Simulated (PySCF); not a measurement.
I2Zn, charge -1, doublet, at a GFN2-xTB geometry (such geometries of metal compounds can be far from the true shape) (a state made from the parent by changing its charge; the spin is typed, not shown lowest) (all electrons, no relativity). Base run: SVWN5/3-21G (PySCF).

The PySCF input:
```python
from pyscf import gto, scf, dft

mol = gto.Mole()
mol.atom = '''
    Zn   -1.200832   -0.311086   -0.273894
    I     0.174211    1.998421   -1.366024
    I     0.505505   -1.822335    1.521059
'''
mol.basis = '3-21g'
mol.charge = -1
mol.spin = 1
mol.verbose = 3
mol.build()

mf = dft.UKS(mol)
mf.xc = 'lda,vwn'
mf.kernel()
```

Each row names what was changed in the base input (with any setting that the change needs).

```
change                                                           ΔE vs base (eV)  <S^2>  SCF cycles        outcome
---------------------------------------------------------------  ---------------  -----  ----------  -------------
base                                                                        0.00  0.751           9      converged
charge = 1; multiplicity = 2                                                   -      -          50  not converged
charge = -1; multiplicity = 4                                                  -      -          50  not converged
charge = 0; multiplicity = 1                                                2.71  0.000          11      converged
reference = restricted open-shell                                           0.00  0.750          10      converged
charge = 0; multiplicity = 3; reference = restricted open-shell                -      -          50  not converged
charge = 0; multiplicity = 3                                                   -      -          50  not converged
charge = -1; multiplicity = 6                                               9.78  8.751          30      converged
charge = -2; multiplicity = 1                                               2.71  0.000          10      converged
charge = 1; multiplicity = 2; reference = restricted open-shell                -      -          50  not converged
```

Open shells are given as the SCF converged; they aren't shown to be the lowest states, and a large step between rows can be another state.

All states are at the same geometry, so the differences are vertical. Another spin state of an ion may lie lower. Anions depend strongly on diffuse functions, and one that lies above the neutral species isn't bound at this level. A row whose <S^2> is well above S(S+1) is a mixture of spin states.
